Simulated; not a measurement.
Compare A (`C[C@H]1[SiH2][C@@H]1Cl`) with its isomer B (`[SiH3]/C=C\CCl`).

Gas-phase electronic energies from the program, PBE0-D4/def2-TZVP geometries. CCSD(T)/CBS is the MP2 limit (def2-TZVPP, def2-QZVPP) plus CCSD(T) − MP2 in def2-TZVPP, frozen cores. Functionals use def2-TZVPP. B3LYP here is the variant with VWN-RPA as its local correlation; programs differ in this. One conformer a species, not always the lowest.

(1) Which is lower in electronic energy at CCSD(T)/CBS, and by how much? (Best estimate.)

(2) Give E(B) − E(A) in kcal/mol with BLYP-D4, r2SCAN-D4, PBE-D4, LDA (SPW92), B3LYP-D4, MP2/def2-TZVPP, ωB97M-V. (Best estimate.)

(3) Does the order hold for the free energy at 298.15 K (harmonic terms from PBE0-D4)? (Estimate.)

Largest T1 diagnostic: 0.011.

## Answers

(1) The program gave: B, by 10.6 kcal/mol.

(2) The calculation gave: BLYP-D4 -13.2, r2SCAN-D4 -8.1, PBE-D4 -7.1, LDA (SPW92) -2.8, B3LYP-D4 -12.5, MP2/def2-TZVPP -8.4, ωB97M-V -9.1. None reverses the order clearly.

(3) Computed: Yes: G(B) − G(A) = -13.0 kcal/mol, for one conformer each. Modes under 60 cm⁻¹, often nearly free rotors, make the harmonic entropy too high.

In def2-TZVPP, CCSD(T) changes the Hartree–Fock value by +7.5 kcal/mol (the triples alone add +0.5 kcal/mol) and MP2 changes it by +10.2 kcal/mol. Leaving LDA and LC-ωPBE aside and taking each functional with its dispersion term where it has one, the values spread over 6.3 kcal/mol, from BLYP-D4 to PBE0-D4. LDA lies +4.4 kcal/mol from PBE without D4.

Wall-clock times of runs on species here (12 atoms): BLYP-D4/def2-TZVPP single point (2 runs), 2.3 to 2.8 s each; r2SCAN-D4/def2-TZVPP single point (2 runs), 5.5 to 7 s each; wB97M-V/def2-TZVPP single point (2 runs), 13 to 16 s each; PBE0-D4/def2-TZVP vibrational analysis (2 runs), 3.3 to 11 min each. They ran on 4 threads of Arm Neoverse V2 (where recorded). Some hosts were shared with other jobs. The program was a development build.
